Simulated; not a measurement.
## Nudged elastic band run: FGeH$_{8}$NSiSn

Input:

```yaml
crystal:
  periodic: [false, false, false]
  atoms:
    - { symbol: "N", position_ang: [-2.058019, 0.391148, 0.239022] }
    - { symbol: Si, position_ang: [-0.603352, -0.132841, -0.542208] }
    - { symbol: Sn, position_ang: [0.573486, -1.910293, 0.958025] }
    - { symbol: Ge, position_ang: [1.002187, 1.636627, -0.955771] }
    - { symbol: F, position_ang: [2.005504, 1.655808, 0.476923] }
    - { symbol: H, position_ang: [-2.069978, 0.607543, 1.216678] }
    - { symbol: H, position_ang: [-2.754727, 0.916197, -0.2541] }
    - { symbol: H, position_ang: [-0.966357, -0.698279, -1.865419] }
    - { symbol: H, position_ang: [2.195032, -2.144427, 0.469642] }
    - { symbol: H, position_ang: [-0.24857, -3.410162, 0.857834] }
    - { symbol: H, position_ang: [0.544262, -1.389814, 2.58799] }
    - { symbol: H, position_ang: [1.974481, 1.387417, -2.116947] }
    - { symbol: H, position_ang: [0.42635, 3.056374, -1.05687] }
basis:
  gaussian: { orbitals: def2-SVP }
hamiltonian:
  xc: hf
neb:
  order_check: false
  images: 7
  f_tol: 0.05
  max_iterations: 34
  spring: 0.1
  final_atoms:
    - { symbol: "N", position_ang: [-1.98595784, 0.50277368, 0.19493143] }
    - { symbol: Si, position_ang: [-0.55742174, -0.11993963, -0.5640421] }
    - { symbol: Sn, position_ang: [0.55713824, -1.88885175, 0.98884225] }
    - { symbol: Ge, position_ang: [1.01385988, 1.69248516, -0.84155055] }
    - { symbol: F, position_ang: [2.22372897, 1.4299803, 0.39042321] }
    - { symbol: H, position_ang: [-2.45571015, 1.31087241, -0.16547948] }
    - { symbol: H, position_ang: [-2.63480015, -0.10962888, 0.65041936] }
    - { symbol: H, position_ang: [-0.77466682, -0.71407256, -1.91339364] }
    - { symbol: H, position_ang: [2.02029776, -2.44051662, 0.29752996] }
    - { symbol: H, position_ang: [-0.48973783, -3.23732703, 1.17553981] }
    - { symbol: H, position_ang: [0.8619947, -1.23580747, 2.53620473] }
    - { symbol: H, position_ang: [1.79026371, 1.68213606, -2.16307986] }
    - { symbol: H, position_ang: [0.45131029, 3.09319432, -0.57154611] }
  initial_path:
    images:
      - { positions_ang: [[-2.058019, 0.391148, 0.239022], [-0.603352, -0.132841, -0.542208], [0.573486, -1.910293, 0.958025], [1.002187, 1.636627, -0.955771], [2.005504, 1.655808, 0.476923], [-2.069978, 0.607543, 1.216678], [-2.754727, 0.916197, -0.2541], [-0.966357, -0.698279, -1.865419], [2.195032, -2.144427, 0.469642], [-0.24857, -3.410162, 0.857834], [0.544262, -1.389814, 2.58799], [1.974481, 1.387417, -2.116947], [0.42635, 3.056374, -1.05687]] }
      - { positions_ang: [[-2.02110076, 0.38979392, 0.30260361], [-0.5878649, -0.13080414, -0.51927384], [0.57131548, -1.92975664, 0.91226275], [1.00766475, 1.63698195, -0.89563624], [1.87238743, 1.78635767, 0.57175416], [-2.01932848, 0.80929919, 1.08078376], [-2.76024767, 0.76531201, -0.23263603], [-0.95833178, -0.66893334, -1.84399499], [2.14644303, -2.23533955, 0.33131624], [-0.31587434, -3.3879667, 0.89607482], [0.68398315, -1.39507791, 2.53554264], [2.03069281, 1.32822645, -1.96312006], [0.37056027, 2.9972051, -1.16087782]] }
      - { positions_ang: [[-1.98418251, 0.38843984, 0.36618522], [-0.57237779, -0.12876728, -0.49633969], [0.56914496, -1.94922028, 0.86650051], [1.01314249, 1.6373369, -0.83550147], [1.73927087, 1.91690734, 0.66658533], [-1.96867896, 1.01105538, 0.94488952], [-2.76576833, 0.61442701, -0.21117206], [-0.95030657, -0.63958767, -1.82257098], [2.09785405, -2.3262521, 0.19299048], [-0.38317868, -3.3657714, 0.93431564], [0.8237043, -1.40034182, 2.48309528], [2.08690461, 1.26903589, -1.80929313], [0.31477055, 2.93803619, -1.26488564]] }
      - { positions_ang: [[-1.94726427, 0.38708577, 0.42976683], [-0.55689069, -0.12673042, -0.47340553], [0.56697444, -1.96868392, 0.82073826], [1.01862024, 1.63769186, -0.77536671], [1.6061543, 2.04745701, 0.76141649], [-1.91802943, 1.21281156, 0.80899528], [-2.771289, 0.46354202, -0.18970808], [-0.94228135, -0.61024201, -1.80114698], [2.04926508, -2.41716465, 0.05466471], [-0.45048301, -3.3435761, 0.97255646], [0.96342545, -1.40560573, 2.43064792], [2.14311642, 1.20984534, -1.65546619], [0.25898082, 2.87886729, -1.36889345]] }
      - { positions_ang: [[-1.91034602, 0.38573169, 0.49334844], [-0.54140358, -0.12469356, -0.45047138], [0.56480393, -1.98814757, 0.77497602], [1.02409799, 1.63804681, -0.71523195], [1.47303773, 2.17800668, 0.85624765], [-1.86737991, 1.41456775, 0.67310104], [-2.77680967, 0.31265703, -0.16824411], [-0.93425613, -0.58089635, -1.77972297], [2.00067611, -2.5080772, -0.08366105], [-0.51778735, -3.3213808, 1.01079728], [1.1031466, -1.41086964, 2.37820056], [2.19932823, 1.15065479, -1.50163926], [0.20319109, 2.81969838, -1.47290127]] }
      - { positions_ang: [[-1.92924898, 0.41499218, 0.41874419], [-0.54540812, -0.12350507, -0.47886406], [0.5628875, -1.96332361, 0.82844257], [1.02153846, 1.65165639, -0.7468116], [1.66071054, 1.99100009, 0.73979154], [-2.01446247, 1.38864392, 0.46345591], [-2.74130729, 0.20708555, 0.03642175], [-0.89435881, -0.6141904, -1.81314064], [2.00558152, -2.49118706, 0.0116367], [-0.51077497, -3.30036736, 1.05198291], [1.04285863, -1.3671041, 2.4177016], [2.0970621, 1.2835251, -1.66699941], [0.26522089, 2.88807237, -1.24756248]] }
      - { positions_ang: [[-1.94815193, 0.44425268, 0.34413993], [-0.54941266, -0.12231659, -0.50725674], [0.56097108, -1.93849966, 0.88190913], [1.01897893, 1.66526598, -0.77839125], [1.84838335, 1.80399349, 0.62333543], [-2.16154503, 1.36272008, 0.25381078], [-2.70580491, 0.10151407, 0.24108762], [-0.85446148, -0.64748445, -1.8465583], [2.01048693, -2.47429691, 0.10693446], [-0.50376259, -3.27935392, 1.09316854], [0.98257065, -1.32333856, 2.45720264], [1.99479597, 1.41639542, -1.83235956], [0.32725069, 2.95644635, -1.02222369]] }
      - { positions_ang: [[-1.96705489, 0.47351318, 0.26953568], [-0.5534172, -0.12112811, -0.53564942], [0.55905466, -1.9136757, 0.93537569], [1.0164194, 1.67887557, -0.8099709], [2.03605616, 1.6169869, 0.50687932], [-2.30862759, 1.33679624, 0.04416565], [-2.67030253, -0.0040574, 0.44575349], [-0.81456415, -0.6807785, -1.87997597], [2.01539235, -2.45740676, 0.20223221], [-0.49675021, -3.25834047, 1.13435418], [0.92228268, -1.27957301, 2.49670369], [1.89252984, 1.54926574, -1.99771971], [0.38928049, 3.02482034, -0.7968849]] }
      - { positions_ang: [[-1.98595784, 0.50277368, 0.19493143], [-0.55742174, -0.11993963, -0.5640421], [0.55713824, -1.88885175, 0.98884225], [1.01385988, 1.69248516, -0.84155055], [2.22372897, 1.4299803, 0.39042321], [-2.45571015, 1.31087241, -0.16547948], [-2.63480015, -0.10962888, 0.65041936], [-0.77466682, -0.71407256, -1.91339364], [2.02029776, -2.44051662, 0.29752996], [-0.48973783, -3.23732703, 1.17553981], [0.8619947, -1.23580747, 2.53620473], [1.79026371, 1.68213606, -2.16307986], [0.45131029, 3.09319432, -0.57154611]] }
```

Launched with:

```bash
$ dft run input.yaml --threads 2 --pin off --max-ram 3072MiB --backend cpu --events-out ev --progress --plain --runs-dir out
```

Output, in part (warnings, iteration lines, the closing report on the highest movable image, with atoms numbered from 0):

```
NEB end point (image 0): max|allowed force component| = 1.139e-2 eV/Å (the criterion of neb.relax_end_points is 1.000e-2)
NEB end point (image 8): max|allowed force component| = 8.610e-3 eV/Å (the criterion of neb.relax_end_points is 1.000e-2)
NEB iter   1: max|band force component| = 1.263e1 eV/Å  barrier→ = 1.5942 eV  barrier← = 1.5943 eV  Δτ_max = 0.1995 Å  (318 SCF iters)
NEB iter   2: max|band force component| = 1.462e0 eV/Å  barrier→ = 0.3259 eV  barrier← = 0.3260 eV  Δτ_max = 0.2000 Å  (227 SCF iters)
NEB iter   3: max|band force component| = 1.110e0 eV/Å  barrier→ = 0.2147 eV  barrier← = 0.2148 eV  Δτ_max = 0.1985 Å  (230 SCF iters)
NEB iter   4: max|band force component| = 6.612e-1 eV/Å  barrier→ = 0.1453 eV  barrier← = 0.1453 eV  Δτ_max = 0.1184 Å  (232 SCF iters)
NEB iter   5: max|band force component| = 4.995e-1 eV/Å  barrier→ = 0.1072 eV  barrier← = 0.1072 eV  CI = image 4  Δτ_max = 0.1259 Å  (231 SCF iters)
NEB iter   6: max|band force component| = 3.670e-1 eV/Å  barrier→ = 0.0940 eV  barrier← = 0.0941 eV  CI = image 4  Δτ_max = 0.1159 Å  (237 SCF iters)
NEB iter   7: max|band force component| = 3.113e-1 eV/Å  barrier→ = 0.0798 eV  barrier← = 0.0798 eV  CI = image 4  Δτ_max = 0.1316 Å  (241 SCF iters)
NEB iter   8: max|band force component| = 1.956e-1 eV/Å  barrier→ = 0.0708 eV  barrier← = 0.0708 eV  CI = image 4  Δτ_max = 0.1310 Å  (235 SCF iters)
NEB iter   9: max|band force component| = 1.892e-1 eV/Å  barrier→ = 0.0565 eV  barrier← = 0.0566 eV  CI = image 4  Δτ_max = 0.0663 Å  (239 SCF iters)
NEB iter  10: max|band force component| = 1.568e-1 eV/Å  barrier→ = 0.0522 eV  barrier← = 0.0523 eV  CI = image 4  Δτ_max = 0.0664 Å  (220 SCF iters)
NEB iter  11: max|band force component| = 2.516e-1 eV/Å  barrier→ = 0.0523 eV  barrier← = 0.0524 eV  CI = image 4  Δτ_max = 0.0334 Å  (220 SCF iters)
NEB iter  12: max|band force component| = 1.363e-1 eV/Å  barrier→ = 0.0530 eV  barrier← = 0.0531 eV  CI = image 4  Δτ_max = 0.0332 Å  (223 SCF iters)
NEB iter  13: max|band force component| = 1.376e-1 eV/Å  barrier→ = 0.0535 eV  barrier← = 0.0535 eV  CI = image 4  Δτ_max = 0.0665 Å  (205 SCF iters)
NEB iter  14: max|band force component| = 1.533e-1 eV/Å  barrier→ = 0.0528 eV  barrier← = 0.0529 eV  CI = image 4  Δτ_max = 0.0333 Å  (212 SCF iters)
NEB iter  15: max|band force component| = 1.254e-1 eV/Å  barrier→ = 0.0515 eV  barrier← = 0.0515 eV  CI = image 4  Δτ_max = 0.0332 Å  (214 SCF iters)
NEB iter  16: max|band force component| = 1.041e-1 eV/Å  barrier→ = 0.0499 eV  barrier← = 0.0499 eV  CI = image 4  Δτ_max = 0.0332 Å  (215 SCF iters)
NEB iter  17: max|band force component| = 3.887e-2 eV/Å  barrier→ = 0.0491 eV  barrier← = 0.0491 eV  CI = image 4  Δτ_max = 0.0000 Å  (453 SCF iters)
Total energy: -74443.52258645 eV, -2735.7489954201 hartree
Atom 0 at    -1.993384     0.517660     0.154921 Å, force    -0.019325     0.012366     0.000854 eV/Å
Atom 1 at    -0.543099    -0.097352    -0.553311 Å, force     0.038894    -0.018988    -0.021272 eV/Å
Atom 2 at     0.544530    -2.013813     0.850664 Å, force    -0.002956     0.004441     0.002407 eV/Å
Atom 3 at     1.005600     1.731009    -0.816316 Å, force    -0.006848    -0.001495     0.000252 eV/Å
Atom 4 at     1.677603     2.053446     0.758569 Å, force     0.006612    -0.001146     0.000557 eV/Å
Atom 5 at    -2.066528     1.437714     0.538416 Å, force     0.006000     0.025935     0.009369 eV/Å
Atom 6 at    -2.744200    -0.070704     0.456186 Å, force    -0.017111    -0.020866     0.000279 eV/Å
Atom 7 at    -0.774739    -0.629967    -1.922956 Å, force    -0.005628    -0.003186     0.004999 eV/Å
Atom 8 at     1.945883    -2.624631     0.076293 Å, force     0.003309     0.000496     0.003879 eV/Å
Atom 9 at    -0.573009    -3.305236     1.023190 Å, force     0.000969    -0.002074    -0.002782 eV/Å
Atom 10 at     0.971389    -1.477045     2.417127 Å, force    -0.001382     0.000452    -0.000712 eV/Å
Atom 11 at     2.203010     1.390617    -1.709554 Å, force    -0.005868     0.002486    -0.002201 eV/Å
Atom 12 at     0.367244     3.053601    -1.258430 Å, force     0.003334     0.001579     0.004372 eV/Å
Dipole moment:    -0.489340    -0.017598    -0.260969 e Å
```

The run converged. Another band between the same ends (7 images) ends at a top of the same energy, where a vibrational analysis finds 1 clearly imaginary mode.

Final band (atoms are numbered from 1 in the order of the input):

```json
{"image": "0", "path coordinate (Å)": "0.00", "energy (eV)": "0.000", "dihedral H6–N1–Si2–Ge4 (°)": "-75"}
{"image": "1", "path coordinate (Å)": "0.66", "energy (eV)": "0.006", "dihedral H6–N1–Si2–Ge4 (°)": "-71"}
{"image": "2", "path coordinate (Å)": "1.32", "energy (eV)": "0.029", "dihedral H6–N1–Si2–Ge4 (°)": "-58"}
{"image": "3", "path coordinate (Å)": "2.01", "energy (eV)": "0.029", "dihedral H6–N1–Si2–Ge4 (°)": "-57"}
{"image": "4", "path coordinate (Å)": "2.79", "energy (eV)": "0.049", "dihedral H6–N1–Si2–Ge4 (°)": "-11"}
{"image": "5", "path coordinate (Å)": "3.26", "energy (eV)": "0.026", "dihedral H6–N1–Si2–Ge4 (°)": "32"}
{"image": "6", "path coordinate (Å)": "3.73", "energy (eV)": "0.010", "dihedral H6–N1–Si2–Ge4 (°)": "46"}
{"image": "7", "path coordinate (Å)": "4.22", "energy (eV)": "0.003", "dihedral H6–N1–Si2–Ge4 (°)": "50"}
{"image": "8", "path coordinate (Å)": "4.73", "energy (eV)": "0.000", "dihedral H6–N1–Si2–Ge4 (°)": "51"}
```

Time of the run: 7.6 min on 2 threads of Arm Neoverse V2, on a shared host, peak memory 0.47 GiB.
